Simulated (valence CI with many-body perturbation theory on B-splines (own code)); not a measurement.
Rn XXII in three bases

Calculated by configuration interaction combined with many-body perturbation theory (CI+MBPT): five valence electrons over a frozen Dirac-Fock core [Kr] 4d10 4f14, a basis of 9 s, 9 p, 8 d, 6 f, 3 g, 1 h functions for each j, with the one-electron correlation potential Σ1, the two-electron term Σ2, the three-electron term Σ3, Breit, model QED; selected CI, second order for the rest, scaled by the run's own slope (own B-spline code, finite nucleus).

No measured levels were compared; by estimate levels hold to about 250 cm⁻¹ or 0.2 % of their energy and the worst to 1 %, as in measured heavy ions of charge 2 to 7; those with d or f electrons hold less well. The list stops below the first excitations out of the core.

The reference run has the lowest level (5s^2 5p1/2^2 5p3/2) J=3/2 and an ionisation energy of 559.993 eV. Its largest variational space holds 19993 state functions.

Levels are named by their leading jj configuration (3d3/2^4 stands for four electrons in 3d with j = 3/2), which in mixed levels can hold well under half, so a name can repeat and another be missing.

Changed runs:
A. basis 6 s, 6 p, 5 d, 3 f, 1 g
B. basis 5 s, 5 p, 4 d, 2 f

Excitation energies of the reference run in cm⁻¹, and shifts in cm⁻¹:

```csv
Level,Reference,A,B
(5s^2 5p1/2 5p3/2^2) J=3/2,309962,-138,-390
(5s^2 5p1/2 5p3/2^2) J=5/2,333033,-27,+44
(5s^2 5p1/2 5p3/2^2) J=1/2,362257,+41,+268
(5s^2 5p3/2^3) J=3/2,676773,-74,-41
(5s^2 5p1/2^2 5d3/2) J=3/2,677958,+29,+386
Ionisation energy (eV),559.993,-0.046,-0.146
```

Run times: 3 timed runs behind this needed 63 to 84 s of wall time each, on one thread of Arm Neoverse V2. The hosts were shared with other jobs, which can slow a run.
